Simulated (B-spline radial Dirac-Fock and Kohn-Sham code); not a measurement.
# What relativity does to the binding energies of Pa⁸⁰⁺

System: protactinium as Pa⁸⁰⁺ in the configuration [Ne] 3s1.

Both columns are ΔSCF binding energies of the configuration average from an atomic code on a B-spline grid: non-relativistic Hartree-Fock with a point nucleus, and Dirac-Fock with a finite nucleus and the Coulomb interaction alone, averaged over the two j levels with weights 2j+1.

| shell | Hartree-Fock (eV) | Dirac-Fock (eV) | shift (eV) | shift (%) |
| --- | --- | --- | --- | --- |
| 2p | 24036.0 | 25730.4 | +1694.38 | +7.05 |
| 3s | 10450.3 | 11861.5 | +1411.17 | +13.50 |

Relativity binds 2p, 3s more strongly, among those listed most of all 3s in relative terms.

Values without a named source are computed, but for edge energies of neutral atoms, which are taken from tables.
